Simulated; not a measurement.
Reaction (formal exchange of groups at a C–C bond): `O=CC[SiH3]` + `[NH2][AlH][OH]` → `[NH2][Al]([OH])[CH2][SiH3]` + `C=O`

Isolated molecules relaxed with PBE0-D4/def2-TZVP; ΔE leaves out vibrations. CCSD(T)/CBS adds triple-zeta CCSD(T) − MP2 to the extrapolated MP2 energy (def2 sets, frozen cores). This one scheme is used for every species. DFT in def2-TZVPP. One conformer a species, not always the lowest.

`O=CC[SiH3]`:

Cartesian coordinates in Å:
```
O 1.875 -0.799 0.210
C 1.492 0.226 -0.288
C 0.055 0.641 -0.345
Si -1.101 -0.621 0.453
H 2.222 0.930 -0.742
H -0.041 1.623 0.134
H -0.213 0.815 -1.394
H -0.778 -0.791 1.890
H -2.491 -0.101 0.334
H -1.020 -1.923 -0.252
```

`[NH2][AlH][OH]`:

Z-matrix (Å, degrees):
```
N
Al 1 1.760
H 1 1.006 2 124.4
H 1 1.007 2 125.1 3 -180.0
O 2 1.698 1 116.8 3 -180.0
H 2 1.579 1 120.8 3 -0.1
H 5 0.955 2 123.2 1 180.0
```

`[NH2][Al]([OH])[CH2][SiH3]`:

Z-matrix (Å, degrees):
```
C
Si 1 1.861
Al 1 1.941 2 114.2
H 1 1.097 2 108.1 3 -121.3
H 1 1.095 2 109.7 3 122.2
H 2 1.490 1 113.1 3 -178.5
H 2 1.490 1 110.7 3 -57.6
H 2 1.491 1 110.2 3 61.1
O 3 1.698 1 118.1 2 128.6
N 3 1.767 1 120.3 2 -51.0
H 9 0.955 3 124.8 1 -178.1
H 10 1.006 3 126.6 1 -179.3
H 10 1.007 3 123.4 1 2.1
```

`C=O`:

Z-matrix (Å, degrees):
```
C
O 1 1.195
H 1 1.109 2 122.0
H 1 1.109 2 122.0 3 -180.0
```

```tsv
level	ΔE (kJ/mol)
BLYP-D4	-20.7
HF/def2-SVP	-9.7
CCSD(T)/def2-SVP	-13.8
MP2/def2-TZVPP	-25.9
```

(1) What does CCSD(T)/CBS give? (An estimate is asked.)

Largest T1 diagnostic among the species: 0.015.

Answers

(1) The calculation gave: -25.2 kJ/mol. The listed levels differ from it by 4.5, 15.5, 11.4, -0.7 kJ/mol.

Leaving LDA and LC-ωPBE aside and taking each functional with its dispersion term where it has one, the values, not all of them listed here, spread over 8.6 kJ/mol, from r2SCAN0-D4 to B97M-V. LDA lies +8.8 kJ/mol from PBE without D4. In def2-TZVPP, CCSD(T) changes the Hartree–Fock value by −9.8 kJ/mol (the triples alone add −0.7 kJ/mol) and MP2 changes it by −11.5 kJ/mol. The D4 term adds −3.3 kJ/mol with B3LYP and −2.3 kJ/mol with PBE0; it sums over pairs of atoms, weighted by their polarisabilities, and B3LYP, whose exchange is more repulsive, gets the larger term.

B3LYP here is the variant with VWN-RPA as its local correlation; programs differ in this.

CCSD(T)/CBS has its own doubt, a few kJ/mol and more with outer-core shells, so smaller differences from it don't rank the levels.

Wall-clock times of runs on species here (4 to 13 atoms): BLYP-D4/def2-TZVPP single point (4 runs), 0.35 to 2.9 s each; CCSD(T)/def2-SVP single point (4 runs), 0.3 to 7 s each; LC-wPBE/def2-TZVPP single point (3 runs), 2.2 to 3.6 s each; B97M-V/def2-TZVPP single point (4 runs), 1.1 to 14 s each; PBE0-D4/def2-TZVP relaxation (4 runs), 4.1 to 43 s each; PBE0-D4/def2-TZVP vibrational analysis (4 runs), 4 s to 3.4 min each. They ran on 2 to 4 threads of Arm Neoverse V1 (where recorded). Some hosts were shared, so the times are rough. The program was a development build.
